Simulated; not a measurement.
The table gives one normalised radial function P(r) = r R(r) (large component) of Rn2+ in [Hg] 6p4 (r in bohr). All-electron calculation, Dirac Kohn-Sham, Slater X-alpha with alpha = 1.023, spin-unpolarised, spherical densities, point nucleus; open shells are shared between the two j in proportion to 2j + 1. Program: a radial shooting solver on a logarithmic mesh with Libxc functionals.

| r | P |
|---|---|
| 0.0006823 | 0.0000 |
| 0.001059 | 0.0000 |
| 0.001658 | 0.0000 |
| 0.002595 | 0.0002 |
| 0.004062 | 0.0005 |
| 0.006358 | 0.0019 |
| 0.009951 | 0.0063 |
| 0.01558 | 0.0201 |
| 0.02418 | 0.0574 |
| 0.03785 | 0.1463 |
| 0.05924 | 0.2987 |
| 0.09273 | 0.4141 |
| 0.1451 | 0.2055 |
| 0.2272 | -0.3848 |
| 0.3556 | -0.5266 |
| 0.5521 | 0.3480 |
| 0.8641 | 1.1063 |
| 1.352 | 0.7888 |
| 2.117 | 0.2209 |
| 3.313 | 0.0204 |
| 5.186 | 0.0004 |

Which n and l does it have? It may be an empty orbital.

Answer. n = 5, l = 2: the number of nodes gives n - l - 1 = 2, the rise at small r points to l (this Dirac orbital starts as r^gamma with gamma = sqrt((l + 1)^2 - (Z/c)^2) = 2.93; the j = 5/2 orbital of l + 1 starts with the same power, but with a smaller coefficient, and then steepens), and the extent must fit the shell. The curve is that of 5d5/2; the two j differ most near the nucleus, where j = l - 1/2 has the larger amplitude, and in heavy atoms j = l - 1/2 is also the more compact. 5d5/2: eigenvalue -73.029 eV, 2 radial nodes at r = 0.172, 0.479 bohr, <r> = 1.06 bohr, 90 % of the charge inside 1.55 bohr.

Run time: the calculation behind this needed 0.23 s on one thread (processor not recorded).
